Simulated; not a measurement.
The numbers below are computed, except where a source is named.
Cm VII, configuration [Rn] 5f4 (the NIST ground configuration). Level of theory: Dirac Kohn-Sham, LDA (Slater exchange, Perdew-Wang correlation), spin-unpolarised, spherical densities, finite nucleus; open shells fill j = l - 1/2 first; Fermi nuclear charge, rms radius 5.8153 fm (a radial shooting solver on a logarithmic mesh with Libxc functionals).

Normalised radial functions P(r) = r R(r) (large component), r in bohr:

| r | 6p3/2 |
|---|---|
| 0.001103 | 0.0020 |
| 0.001484 | 0.0033 |
| 0.001995 | 0.0057 |
| 0.002682 | 0.0096 |
| 0.003605 | 0.0159 |
| 0.004847 | 0.0260 |
| 0.006517 | 0.0416 |
| 0.008762 | 0.0646 |
| 0.01178 | 0.0962 |
| 0.01584 | 0.1347 |
| 0.02129 | 0.1727 |
| 0.02886 | 0.1927 |
| 0.0388 | 0.1649 |
| 0.05217 | 0.0641 |
| 0.07013 | -0.1005 |
| 0.09429 | -0.2446 |
| 0.1268 | -0.2222 |
| 0.1704 | 0.0345 |
| 0.2292 | 0.3283 |
| 0.3081 | 0.2833 |
| 0.4142 | -0.1738 |
| 0.5569 | -0.5342 |
| 0.7488 | -0.2523 |
| 1.015 | 0.4997 |
| 1.364 | 0.9558 |
| 1.834 | 0.8099 |
| 2.466 | 0.3822 |
| 3.316 | 0.0948 |
| 4.458 | 0.0106 |
| 5.993 | 0.0004 |

6p3/2: eigenvalue -89.278 eV, 4 radial nodes at r = 0.0591, 0.165, 0.376, 0.835 bohr, <r> = 1.57 bohr, 90 % of the charge inside 2.21 bohr.

The calculation behind this took 3.2 s of wall time on one thread (processor not recorded).
